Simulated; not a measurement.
Task: Db V, 101 electrons, occupied as [Rn] 5f14 6d1. All-electron calculation, Dirac Kohn-Sham, PBEsol, spin-unpolarised, spherical densities, point nucleus; open shells fill j = l - 1/2 first. Program: a radial shooting solver on a logarithmic mesh with Libxc functionals.

Spin-orbit splittings of the eigenvalues, e(l+1/2) - e(l-1/2), with zeta = 2 splitting/(2l+1) and mean radii in bohr:

shell  occ.  splitting (eV)  zeta (eV)  <r> j=l-1/2  <r> j=l+1/2
2p        6            7590       5060      0.03590      0.04810
3p        6            1809       1206       0.1111       0.1329
3d       10           331.7      132.7       0.1136       0.1198
4p        6           501.7      334.5       0.2531       0.2938
4d       10           85.85      34.34       0.2862       0.2975
4f       14           24.52      7.005       0.2782       0.2835
5p        6           135.9      90.61       0.5281       0.6120
5d       10           19.72      7.886       0.6599       0.6873
5f       14           3.357     0.9591       0.8825       0.9072
6p        6           23.47      15.65        1.209        1.450
6d        1               ?          ?        1.904        1.993

Estimate the 6d splitting.

Result: 1.901 eV (zeta = 0.7603 eV).

The run behind this took 0.31 s (wall time) on one thread (processor not recorded).
